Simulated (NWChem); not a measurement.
Species: CH₅BCl₂O; SMILES of its parts CB(Cl)Cl.O

```xyz
10

B     -0.3170     0.1296     0.0000
Cl     0.7050     0.1141     1.5357
Cl     0.7050     0.1141    -1.5357
C     -1.5536     1.1047     0.0000
H     -2.1817     0.9675    -0.8941
H     -2.1817     0.9675     0.8941
H     -1.2018     2.1480     0.0000
O     -0.8939    -1.4449     0.0000
H     -0.4740    -1.8465    -0.7817
H     -0.4740    -1.8465     0.7817
```
Atoms are numbered in this order, from 1.

All runs: NWChem. STO-3G and 3-21G are far too small for this property and stand as cheap habits. Coordinates come from a PBE0/def2-SVP optimisation. GIAO values for the isolated, static molecule; σ is the absolute isotropic shielding, δ = σ(reference) − σ with the isolated reference molecule computed at the same levels (11B: boron trifluoride, 13C: tetramethylsilane, 1H: tetramethylsilane, 17O: water).

**Question.** Estimate the computed values for Hartree-Fock/STO-3G. Quantities: δ B1 (ppm); σ Cl2 (ppm); δ C4 (ppm); δ H5 (rotor mean) (ppm); δ O8 (ppm); δ H9 (ppm).

**Answer.** 
| Quantity | Result |
|---|---|
| δ B1 (ppm) | 13.6 |
| σ Cl2 (ppm) | 1111.4 |
| δ C4 (ppm) | 8.8 |
| δ H5 (rotor mean) (ppm) | 0.81 |
| δ O8 (ppm) | 13.8 |
| δ H9 (ppm) | 3.78 |
